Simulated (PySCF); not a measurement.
A mixed set of molecules. Theory: TDDFT wB97X-D/def2-SVPD, vertical, gas phase, core orbitals frozen in the response in PySCF. Geometries: GFN2-xTB; one conformer of each isolated species. Triplets are in the Tamm–Dancoff approximation. 'Strongest' means the level of largest summed f among the lowest 8 singlets; it needn't be the same kind of state in each.

Question: Rank by computed HOMO–LUMO gap, lowest first.
A. `CO/C([SiH3])=C\[SiH2]F`
B. `[SiH3]C[SiH2]N([SiH3])[SiH3]`
C. `O[Si@@H]1C[SiH2][C@H](F)C1`
D. `C(C#C)(F)(F)F`
E. `CSc1ncc(C)nn1`

Answer: E (8.30 eV), A (10.18 eV), B (10.81 eV), C (11.72 eV), D (12.78 eV).

| SMILES | gap (eV) | LUMO (eV) | first f ≥ 0.01 (nm) | strongest (eV) | f (strongest) | S1 mainly |
| --- | --- | --- | --- | --- | --- | --- |
| CSc1ncc(C)nn1 | 8.30 | -0.22 | 290 | 5.30 | 0.39 | H-1→L (99%) |
| CO/C([SiH3])=C\[SiH2]F | 10.18 | 1.11 | 203 | 6.10 | 0.33 | H→L (96%) |
| [SiH3]C[SiH2]N([SiH3])[SiH3] | 10.81 | 1.56 | 181 | 8.08 | 0.04 | H→L (92%) |
| O[Si@@H]1C[SiH2][C@H](F)C1 | 11.72 | 1.88 | 162 | 7.95 | 0.13 | H→L (41%) |
| C#CC(F)(F)F | 12.78 | 1.41 | 136 | 10.21 | 1.17 | H-1/H→L/L+1 (≥95%) |

H and L stand for HOMO and LUMO. A slash joins orbitals within 0.01 eV of each other, whose weights are summed (≥ marks a lower bound).

- `CSc1ncc(C)nn1`: Löwdin shares by element: HOMO sulfur 52%, carbon 16% or more, nitrogen 8% or more (atoms not listed hold the other 24%); LUMO nitrogen 61%, carbon 21% or more (atoms not listed hold the other 18%).
- `CO/C([SiH3])=C\[SiH2]F`: Löwdin shares by element: HOMO carbon 55% or more, oxygen 23%, silicon 6% or more (atoms not listed hold the other 15%); LUMO carbon 54% or more, silicon 22% (atoms not listed hold the other 24%).
- `[SiH3]C[SiH2]N([SiH3])[SiH3]`: Löwdin shares by element: HOMO nitrogen 50%, silicon 24% or more (atoms not listed hold the other 26%); LUMO silicon 43% or more, nitrogen 7% (atoms not listed hold the other 50%).
- `O[Si@@H]1C[SiH2][C@H](F)C1`: Löwdin shares by element: HOMO carbon 46%, silicon 12% or more (atoms not listed hold the other 43%); LUMO silicon 40%, oxygen 8%, carbon 6% or more (atoms not listed hold the other 46%).
- `C#CC(F)(F)F`: Löwdin shares by element: HOMO (one of a set within 0.03 eV) carbon 86% or more; LUMO (one of a set within 0.03 eV) carbon 77%, hydrogen 9%.

Timing: 5 timed runs behind this (TDDFT wB97X-D/def2-SVPD; inputs of 7 to 19 atoms) needed 8 s to 2.6 min of wall time each (median 92 s), on one thread of Arm Neoverse N1 or Arm Neoverse V1 (where recorded). Some hosts were shared, so the times are rough.
